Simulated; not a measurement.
Results of a calculation; reference values are marked as such.
Species: Cm28+. Configuration: [Xe] 4f14. Code: a radial shooting solver on a logarithmic mesh with Libxc functionals. Model: scalar-relativistic Kohn-Sham, BLYP, spin-polarised, spherical densities, finite nucleus; Fermi nuclear charge, rms radius 5.8153 fm.

Normalised radial functions P(r) = r R(r), r in bohr:

```
   r/bohr * 4f, o 5s, + 5p (the largest magnitude, 1.86, reaches the edge; | marks zero, & curves that meet)
 0.001921                             &   o
   0.0022                             &   o
 0.002501                             &   o
 0.002842                             *+  o
 0.003256                             *+   o
 0.003701                             *+   o
 0.004207                             *+   o
 0.004819                             *+   o
 0.005477                             *+   o
 0.006225                             * +  o
 0.007132                             * + o
 0.008106                             * + o
 0.009213                             *  &
  0.01056                             * o+
    0.012                             * o +
  0.01363                             &    +
  0.01562                            o*    +
  0.01775                           o *     +
  0.02018                         o   *     +
  0.02312                        o    *      +
  0.02628                       o     *      +
  0.02986                      o      *      +
  0.03421                      o      *     +
  0.03889                      o      |*    +
   0.0442                       o     |*  +
  0.05063                          o  | &
  0.05755                            o+ *
  0.06541                          +  |  &
  0.07494                       +     |    *o
  0.08517                     +       |     *  o
   0.0968                    +        |       * o
   0.1109                    +        |         o*
    0.126                     +       |      o      *
   0.1433                         +   |  o             *
   0.1641                          o  |+                  *
   0.1865                    o        |     +                *
    0.212                o            |          +             *
   0.2429               o             |            +             *
   0.2761                 o           |            +             *
   0.3138                       o     |        +                *
   0.3595                             | +o                   *
   0.4086                       +     |           o       *
   0.4643               +             |               *  o
    0.532         +                   |           *          o
   0.6046       +                     |       *              o
   0.6872       +                     |    *              o
   0.7873           +                 |  *           o
   0.8948                +            |*        o
    1.017                     +       |*   o
    1.165                         +   * o
    1.324                           + *o
    1.505                            +&
    1.724                             &
     1.96                             &
```

4f: eigenvalue -1197.8 eV, 0 radial nodes, <r> = 0.320 bohr, 90 % of the charge inside 0.489 bohr. 5s: eigenvalue -1053.3 eV, 4 radial nodes at r = 0.0142, 0.0592, 0.153, 0.345 bohr, <r> = 0.581 bohr, 90 % of the charge inside 0.810 bohr. 5p: eigenvalue -911.34 eV, 3 radial nodes at r = 0.0563, 0.160, 0.374 bohr, <r> = 0.635 bohr, 90 % of the charge inside 0.889 bohr.

Time and hardware: the calculation behind this took 0.27 s on one thread (processor not recorded).
